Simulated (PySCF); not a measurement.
# Radial density of U⁴⁹⁺ (uranium, charge +49)

BLYP, [Kr] 4d7, high-spin 4F determinant. Computed with PySCF 2.14 in an even-tempered Gaussian basis (17 s from 6.1 bohr⁻², ratio 2.5; 12 p from 8 bohr⁻², ratio 2.5; 9 d from 8 bohr⁻², ratio 2.5; 4 f from 38 bohr⁻², ratio 2.7; 3 g from 57 bohr⁻², ratio 2.7), with the non-relativistic Hamiltonian (point nucleus).

| r (bohr) | 4πr²ρ (e/bohr) | 4πr²(ρα − ρβ) |
| --- | --- | --- |
| 0.000340 | 0.7676 | 0.0000 |
| 0.000572 | 2.081 | 0.0000 |
| 0.000962 | 5.479 | 0.0000 |
| 0.00162 | 13.74 | -0.0001 |
| 0.00272 | 31.74 | -0.0002 |
| 0.00458 | 63.94 | -0.0004 |
| 0.00770 | 103.0 | -0.0003 |
| 0.0130 | 119.4 | 0.0044 |
| 0.0218 | 111.2 | 0.0698 |
| 0.0366 | 149.9 | 0.6642 |
| 0.0616 | 161.9 | 3.3008 |
| 0.104 | 150.9 | 4.5960 |
| 0.174 | 105.4 | 0.2646 |
| 0.293 | 70.43 | 12.5959 |
| 0.493 | 14.95 | 2.5700 |
| 0.830 | 0.08852 | 0.0174 |

A non-relativistic calculation at this Z misses sizeable relativistic shifts. Spin-orbit coupling is strong in this species (close to jj coupling), so the high-spin LS determinant is a model state, not a physical level.
